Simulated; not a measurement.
Species: H₁₄B₁₀ with one electron removed (charge 1, multiplicity 2), formula H$_{14}$B$_{10}$.

### Question
How many basis functions does frozen-core CCSD(T)/def2-SVP // B3LYP-D3(BJ)/def2-SVP run with an electronic-structure code use, how many core orbitals are frozen, and how many electrons are correlated?

### Answer
210 basis functions and 10 frozen orbitals, which leaves 43 correlated electrons. Core time is of the order of minutes.
